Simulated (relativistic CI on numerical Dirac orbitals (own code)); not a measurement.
**Electric-dipole lines of Fm⁴⁹⁺**

These numbers are calculated, not measured: Dirac-Coulomb-Breit CI, KLI orbitals optimised for each configuration, model QED, unscaled Slater integrals (own radial code, finite nucleus).

Configurations in the expansion (outside the closed core [Ar] 3d10): 4s2 4p6 4d10 4f5, 4s2 4p6 4d9 4f6, 4s2 4p6 4d10 4f4 5s, 4s2 4p5 4d10 4f6, 4s2 4p6 4d10 4f4 5p, 4s2 4p6 4d10 4f3 5s2, 4s 4p6 4d10 4f6, 4s2 4p6 4d10 4f3 5s 5p, 4s2 4p6 4d10 4f4 5d, 4s2 4p6 4d10 4f3 5p2, 4s2 4p6 4d10 4f3 5s 5d, 4p6 4d10 4f7, 4s2 4p5 4d10 4f4 5s2. Levels of other configurations are missing.

```csv
λ vac (Å),Lower,Upper,A (s⁻¹),E lower (eV),E upper (eV)
29.901,4s2 4p6 4d10 4f5 4G°_5/2 [1],4s2 4p6 4d9 4f6 4H_7/2 [399],4.67e+11,0.000,414.648
29.941,4s2 4p6 4d10 4f5 4G°_5/2 [1],4s2 4p6 4d9 4f6 4H_7/2 [393],2.06e+12,0.000,414.098
29.943,4s2 4p6 4d10 4f5 4G°_5/2 [1],4s2 4p6 4d9 4f6 4F_5/2 [392],7.77e+10,0.000,414.072
29.956,4s2 4p6 4d10 4f5 4G°_5/2 [1],4s2 4p6 4d9 4f6 2G_7/2 [390],1.36e+12,0.000,413.885
29.960,4s2 4p6 4d10 4f5 4G°_5/2 [1],4s2 4p6 4d9 4f6 4F_5/2 [387],5.00e+10,0.000,413.829
30.044,4s2 4p6 4d10 4f5 4G°_5/2 [1],4s2 4p6 4d9 4f6 4D_7/2 [374],4.45e+11,0.000,412.677
30.216,4s2 4p6 4d10 4f5 4G°_5/2 [1],4s2 4p6 4d9 4f6 4G_7/2 [352],1.29e+11,0.000,410.322
30.246,4s2 4p6 4d10 4f5 4G°_5/2 [1],4s2 4p6 4d9 4f6 2G_7/2 [350],9.71e+10,0.000,409.923
30.408,4s2 4p6 4d10 4f5 4G°_5/2 [1],4s2 4p6 4d9 4f6 4H_7/2 [341],3.22e+10,0.000,407.733
31.246,4s2 4p6 4d10 4f5 4G°_5/2 [1],4s2 4p6 4d9 4f6 4F_3/2 [270],1.11e+12,0.000,396.796
31.270,4s2 4p6 4d10 4f5 6H°_7/2 [2],4s2 4p6 4d9 4f6 6K_9/2 [395],2.26e+10,17.873,414.365
31.293,4s2 4p6 4d10 4f5 6H°_7/2 [2],4s2 4p6 4d9 4f6 4F_5/2 [392],1.73e+11,17.873,414.072
31.308,4s2 4p6 4d10 4f5 6H°_7/2 [2],4s2 4p6 4d9 4f6 2G_7/2 [390],5.19e+10,17.873,413.885
31.316,4s2 4p6 4d10 4f5 6H°_7/2 [2],4s2 4p6 4d9 4f6 4G_9/2 [385],7.44e+10,17.873,413.784
31.331,4s2 4p6 4d10 4f5 6H°_7/2 [2],4s2 4p6 4d9 4f6 4F_9/2 [384],4.98e+10,17.873,413.597
31.419,4s2 4p6 4d10 4f5 6H°_5/2 [3],4s2 4p6 4d9 4f6 4H_7/2 [393],6.26e+10,19.487,414.098
31.423,4s2 4p6 4d10 4f5 6H°_7/2 [2],4s2 4p6 4d9 4f6 4H_9/2 [371],3.56e+11,17.873,412.443
31.440,4s2 4p6 4d10 4f5 6H°_5/2 [3],4s2 4p6 4d9 4f6 4D_3/2 [388],1.86e+11,19.487,413.835
31.449,4s2 4p6 4d10 4f5 6H°_7/2 [2],4s2 4p6 4d9 4f6 6G_5/2 [370],4.64e+10,17.873,412.112
31.516,4s2 4p6 4d10 4f5 4F°_3/2 [4],4s2 4p6 4d9 4f6 4D_3/2 [388],8.91e+10,20.439,413.835
31.564,4s2 4p6 4d10 4f5 6H°_7/2 [2],4s2 4p6 4d9 4f6 4G_5/2 [358],1.07e+11,17.873,410.675
31.584,4s2 4p6 4d10 4f5 6H°_7/2 [2],4s2 4p6 4d9 4f6 6F_5/2 [354],1.19e+11,17.873,410.430
31.703,4s2 4p6 4d10 4f5 4F°_3/2 [4],4s2 4p6 4d9 4f6 6D_1/2 [366],2.04e+11,20.439,411.522
31.714,4s2 4p6 4d10 4f5 6H°_5/2 [3],4s2 4p6 4d9 4f6 6F_5/2 [354],7.11e+10,19.487,410.430
31.725,4s2 4p6 4d10 4f5 2L°_15/2 [6],4s2 4p6 4d9 4f6 4K_17/2 [394],2.08e+10,23.440,414.251
31.745,4s2 4p6 4d10 4f5 6H°_9/2 [7],4s2 4p6 4d9 4f6 2I_11/2 [400],1.22e+11,24.127,414.694
31.793,4s2 4p6 4d10 4f5 4F°_3/2 [4],4s2 4p6 4d9 4f6 6F_3/2 [353],6.98e+10,20.439,410.411
31.866,4s2 4p6 4d10 4f5 6F°_1/2 [5],4s2 4p6 4d9 4f6 6D_1/2 [366],2.04e+11,22.447,411.522
31.883,4s2 4p6 4d10 4f5 4I°_11/2 [8],4s2 4p6 4d9 4f6 2I_11/2 [400],3.09e+10,25.819,414.694
31.888,4s2 4p6 4d10 4f5 6H°_9/2 [7],4s2 4p6 4d9 4f6 4G_11/2 [379],6.23e+10,24.127,412.944
31.921,4s2 4p6 4d10 4f5 2L°_15/2 [6],4s2 4p6 4d9 4f6 4H_13/2 [369],2.25e+10,23.440,411.854
31.929,4s2 4p6 4d10 4f5 6H°_9/2 [7],4s2 4p6 4d9 4f6 4H_9/2 [371],6.92e+10,24.127,412.443
31.960,4s2 4p6 4d10 4f5 2L°_15/2 [6],4s2 4p6 4d9 4f6 4K_17/2 [363],6.52e+10,23.440,411.372
31.963,4s2 4p6 4d10 4f5 6H°_5/2 [3],4s2 4p6 4d9 4f6 4F_3/2 [338],9.00e+10,19.487,407.388
32.041,4s2 4p6 4d10 4f5 4F°_3/2 [4],4s2 4p6 4d9 4f6 4F_3/2 [338],1.05e+11,20.439,407.388
32.116,4s2 4p6 4d10 4f5 2L°_15/2 [6],4s2 4p6 4d9 4f6 6I_17/2 [349],4.74e+10,23.440,409.489
32.117,4s2 4p6 4d10 4f5 4I°_11/2 [8],4s2 4p6 4d9 4f6 4H_13/2 [369],2.82e+10,25.819,411.854
32.178,4s2 4p6 4d10 4f5 4I°_11/2 [8],4s2 4p6 4d9 4f6 4K_13/2 [361],2.80e+10,25.819,411.124
32.390,4s2 4p6 4d10 4f5 4I°_11/2 [8],4s2 4p6 4d9 4f6 4I_13/2 [346],5.45e+10,25.819,408.610
32.445,4s2 4p6 4d10 4f5 2L°_15/2 [6],4s2 4p6 4d9 4f6 4K_17/2 [324],6.26e+10,23.440,405.572
32.532,4s2 4p6 4d10 4f5 2K°_13/2 [9],4s2 4p6 4d9 4f6 4I_15/2 [339],2.57e+10,26.516,407.627
32.662,4s2 4p6 4d10 4f5 2K°_13/2 [9],4s2 4p6 4d9 4f6 4K_15/2 [331],2.48e+10,26.516,406.116
32.692,4s2 4p6 4d10 4f5 4P°_5/2 [12],4s2 4p6 4d9 4f6 4D_7/2 [374],5.98e+10,33.424,412.677
32.859,4s2 4p6 4d10 4f5 4G°_11/2 [13],4s2 4p6 4d9 4f6 4H_13/2 [369],4.52e+10,34.530,411.854
33.046,4s2 4p6 4d10 4f5 2K°_13/2 [9],4s2 4p6 4d9 4f6 2L_15/2 [302],3.22e+10,26.516,401.698
```

Terms are leading LS components. Brackets give the number of a level in order of energy, since labels repeat. The list gives strong lines, with weight on those to low levels, without lines whose two gauges differ by over a factor of 2.5, among the lowest 400 of 9793 levels, so that lines to higher ones, which can be the strongest, are missing. Levels whose partners in the same complex of configurations lie outside the list can be far off, and so can their lines. Rates are taken at the computed energies, electric ones in the length gauge.

At this charge energies of transitions that change n are usually good to better than 1 %, and those within a shell (Δn = 0) to a few per cent.

LS names give the leading component of a level, which can be under half, so a name can repeat, a term be missing and a line seem to break the LS rules.

The run behind this took 20 s of wall time on one thread (processor not recorded).
